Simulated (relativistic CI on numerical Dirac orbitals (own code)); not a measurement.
**Level scheme of Pa4+**

Method of calculation: Dirac-Coulomb-Breit CI, orbitals from a KLI potential per configuration, model QED (radiative potential, 1s self-energy scaled to tabulated hydrogen-like ionisation energies), valence Slater integrals scaled by 0.75 (own radial code, finite nucleus).

Configurations in the expansion (outside the closed core [Rn]): 5f.

The lowest level is 5f ²F°5/2, with 100 % of that term; Hund's rules for 5f give ²F° with J = 5/2, in agreement.

| No. | Configuration | Term | J | E (cm⁻¹) | % | Landé g | Lifetime (s) | jj configuration (%) |
| --- | --- | --- | --- | --- | --- | --- | --- | --- |
| 1 | 5f | ²F° | 5/2 | 0.0 | 100 | 0.856 |  | 5f5/2 (100) |
| 2 | 5f | ²F° | 7/2 | 5500.9 | 100 | 1.143 | 5.20e-01 | 5f7/2 (100) |

Energies count from the lowest computed level; ° marks odd parity; lifetimes are radiative, by E1, M1, E2, M2 decay to levels of this space only. Filled j subshells are mostly left out of the jj labels.

The mean weight of the leading LS term, summed over parents, in these 2 levels is 100 %, and that of the leading jj configuration (from the same eigenvectors) 100 %.

One configuration and one scale for all Slater integrals: terms of lower spin can come out thousands of cm⁻¹ low, and their order can be wrong.

The run behind this took 0.15 s (wall time) on one thread (processor not recorded).
